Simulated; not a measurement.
The gradient vanishes at this geometry of [TiF3]+ (point group C3v).

```xyz
4

Ti    -0.0859     0.1324     0.3144
F     -1.3198    -0.9434    -0.0945
F      0.0036     1.4471    -0.7394
F      1.4022    -0.6361     0.5194
```
Charge +1, spin multiplicity 1.

Q: Is this stationary point a minimum or a saddle point for PBE0/def2-TZVP, unrestricted? Give the evidence from the Hessian.

A: Minimum. Modes (cm⁻¹): 153, 216, 216, 831, 913, 913. No other multiplicity that converged ends lower. At this point <S²> = 0.00.
